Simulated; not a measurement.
Results of a calculation; reference values are marked as such.
Effect of the nuclear size on neutral curium, [Rn] 5f7 6d1 7s2. Level of theory: Dirac Kohn-Sham, PBE, spin-unpolarised, spherical densities, finite nucleus; open shells fill j = l - 1/2 first; Fermi nuclear charge, rms radius 5.8153 fm (a radial shooting solver on a logarithmic mesh with Libxc functionals). The rms radius is varied about that value; shifts are against it.

\begin{tabular}{lrrrrrrrrr}
rms radius (fm) & total energy shift (eV) & density at nucleus (e/bohr^3) & 1s1/2 shift (meV) & 2s1/2 shift (meV) & 6s1/2 shift (meV) & 6p1/2 shift (meV) & 7s1/2 shift (meV) & 6d3/2 shift (meV) & 7p1/2 (empty) shift (meV) \\ \hline
5.0477 & -133 & 9.475e+06 & -50800 & -8940 & -28.8 & 0.537 & -1.79 & 1.86 & 0.787 \\
5.542 & -48.1 & 8.937e+06 & -18400 & -3240 & -10.4 & 0.193 & -0.649 & 0.672 & 0.285 \\
5.8153 & 0 & 8.671e+06 & 0.000 & 0.000 & 0.000 & 0.000 & 0.000 & 0.000 & 0.000 \\
6.0421 & 40.6 & 8.466e+06 & 15500 & 2730 & 8.78 & -0.161 & 0.547 & -0.567 & -0.240 \\
7.0772 & 233 & 7.664e+06 & 89000 & 15700 & 50.3 & -0.906 & 3.14 & -3.25 & -1.38 \\
\end{tabular}

Slopes of the eigenvalues against <r^2> in GHz/fm^2, as finite differences over the two radii next to the reference (eigenvalue slopes, not the field-shift constants of lines): 1s1/2 1410000, 2s1/2 249000, 6s1/2 801, 6p1/2 -14.8, 7s1/2 49.9, 6d3/2 -51.7, 7p1/2 (empty) -21.9.

Timing: 5 timed runs behind this took 0.36 to 0.42 s of wall time each (median 0.41 s), on one thread (processor not recorded).
